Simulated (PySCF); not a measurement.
Excited states of At⁷⁺ (astatine, charge +7)

Ground state [Xe] 4f14 5d10, ¹S. Computed with PySCF 2.14 in x2c-TZVPall with one added diffuse shell each of s, p, d, f type (12s8p7d4f, 99 functions), with scalar relativity by spin-free X2C-1e. Vertical excitation energies in eV without spin-orbit coupling; excited terms of each kind are numbered among those the solver found. Frozen: [Xe] 4f14.

| term | leading excitation | EOM-EE-CCSD |
| --- | --- | --- |
| 1 3D | 5d → s | 31.351 |
| 1 1D | 5d → s | 32.415 |
| 1 3P° | 5d → p | 49.311 |
| 1 3F° | 5d → p | 50.008 |
| 1 1F° | 5d → p | 50.550 |
| 1 1D° | 5d → p | 51.269 |
| 1 3D° | 5d → p | 51.320 |
| 1 1P° | 5d → p | 51.359 |
| 1 3G | 5d → d | 72.563 |
| 2 3D | 5d → d | 72.933 |

The spin-orbit splitting of the hole, absent here, rivals or exceeds the spacing of these terms, so the LS terms are model states.

The solver can miss terms.

Time and hardware: the PySCF run behind this took 2 min (wall time) on one thread of Arm Neoverse V2. The host was shared with other jobs.
